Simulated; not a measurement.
Species: Ra+. Configuration: [Rn] 7s1.

Method: Dirac Kohn-Sham, PBEsol, spin-unpolarised, spherical densities, finite nucleus; Fermi nuclear charge, rms radius 5.7211 fm; computed with a radial shooting solver on a logarithmic mesh with Libxc functionals.

Energy parts (eV):
| part | energy |
|---|---|
| total | -681160.28 |
| kinetic | 814944.19 |
| electron-nucleus | -1740913.55 |
| Hartree | 256645.61 |
| exchange-correlation | -11836.53 |

Orbitals (lengths in bohr, moments of r in powers of bohr; r(90%) holds 90 % of the orbital's charge):
[
 {"orbital": "1s1/2", "occ.": "2", "eigenvalue (eV)": "-103871.8", "r(90%)": "0.0269", "small-component weight": "1.15e-01"},
 {"orbital": "2s1/2", "occ.": "2", "eigenvalue (eV)": "-19076.48", "r(90%)": "0.0954", "small-component weight": "2.68e-02"},
 {"orbital": "2p1/2", "occ.": "2", "eigenvalue (eV)": "-18383.60", "r(90%)": "0.0829", "small-component weight": "2.70e-02"},
 {"orbital": "2p3/2", "occ.": "4", "eigenvalue (eV)": "-15310.25", "r(90%)": "0.0957", "small-component weight": "2.32e-02"},
 {"orbital": "3s1/2", "occ.": "2", "eigenvalue (eV)": "-4735.226", "r(90%)": "0.232", "small-component weight": "9.14e-03"},
 {"orbital": "3p1/2", "occ.": "2", "eigenvalue (eV)": "-4417.291", "r(90%)": "0.224", "small-component weight": "9.10e-03"},
 {"orbital": "3p3/2", "occ.": "4", "eigenvalue (eV)": "-3717.802", "r(90%)": "0.248", "small-component weight": "7.99e-03"},
 {"orbital": "3d3/2", "occ.": "4", "eigenvalue (eV)": "-3200.211", "r(90%)": "0.223", "small-component weight": "7.88e-03"},
 {"orbital": "3d5/2", "occ.": "6", "eigenvalue (eV)": "-3055.084", "r(90%)": "0.229", "small-component weight": "7.60e-03"},
 {"orbital": "4s1/2", "occ.": "2", "eigenvalue (eV)": "-1165.245", "r(90%)": "0.493", "small-component weight": "3.25e-03"},
 {"orbital": "4p1/2", "occ.": "2", "eigenvalue (eV)": "-1023.469", "r(90%)": "0.498", "small-component weight": "3.16e-03"},
 {"orbital": "4p3/2", "occ.": "4", "eigenvalue (eV)": "-845.3011", "r(90%)": "0.548", "small-component weight": "2.73e-03"},
 {"orbital": "4d3/2", "occ.": "4", "eigenvalue (eV)": "-615.5445", "r(90%)": "0.561", "small-component weight": "2.52e-03"},
 {"orbital": "4d5/2", "occ.": "6", "eigenvalue (eV)": "-582.4386", "r(90%)": "0.577", "small-component weight": "2.42e-03"},
 {"orbital": "4f5/2", "occ.": "6", "eigenvalue (eV)": "-281.5914", "r(90%)": "0.602", "small-component weight": "2.07e-03"},
 {"orbital": "4f7/2", "occ.": "8", "eigenvalue (eV)": "-273.3598", "r(90%)": "0.610", "small-component weight": "2.03e-03"},
 {"orbital": "5s1/2", "occ.": "2", "eigenvalue (eV)": "-246.7436", "r(90%)": "1.04", "small-component weight": "9.85e-04"},
 {"orbital": "5p1/2", "occ.": "2", "eigenvalue (eV)": "-193.8875", "r(90%)": "1.10", "small-component weight": "8.95e-04"},
 {"orbital": "5p3/2", "occ.": "4", "eigenvalue (eV)": "-154.7085", "r(90%)": "1.21", "small-component weight": "7.54e-04"},
 {"orbital": "5d3/2", "occ.": "4", "eigenvalue (eV)": "-77.8136", "r(90%)": "1.44", "small-component weight": "5.67e-04"},
 {"orbital": "5d5/2", "occ.": "6", "eigenvalue (eV)": "-72.2543", "r(90%)": "1.48", "small-component weight": "5.36e-04"},
 {"orbital": "6s1/2", "occ.": "2", "eigenvalue (eV)": "-40.4377", "r(90%)": "2.39", "small-component weight": "2.18e-04"},
 {"orbital": "6p1/2", "occ.": "2", "eigenvalue (eV)": "-26.4248", "r(90%)": "2.76", "small-component weight": "1.67e-04"},
 {"orbital": "6p3/2", "occ.": "4", "eigenvalue (eV)": "-20.7223", "r(90%)": "3.13", "small-component weight": "1.30e-04"},
 {"orbital": "7s1/2", "occ.": "1", "eigenvalue (eV)": "-7.7003", "r(90%)": "6.15", "small-component weight": "3.41e-05"}
]

The highest occupied level is 7s1/2 at -7.700 eV. For comparison, the ionisation energy in NIST's Atomic Spectra Database is 10.147 eV (measured). In exact Kohn-Sham theory the highest level is minus the ionisation energy, but local and semilocal functionals leave it too shallow, through self-interaction and a potential that decays too fast; potentials with the right tail come closer. The density falls to 0.001 e/bohr^3 at r = 4.78 bohr. The electron density at the nucleus is 4.428e+06 e/bohr^3.

Beside tabulated values, note that spin-unpolarised runs miss the spin-polarisation part of the exchange energy of open shells.

The run behind this took 0.23 s (wall time) on one thread (processor not recorded).
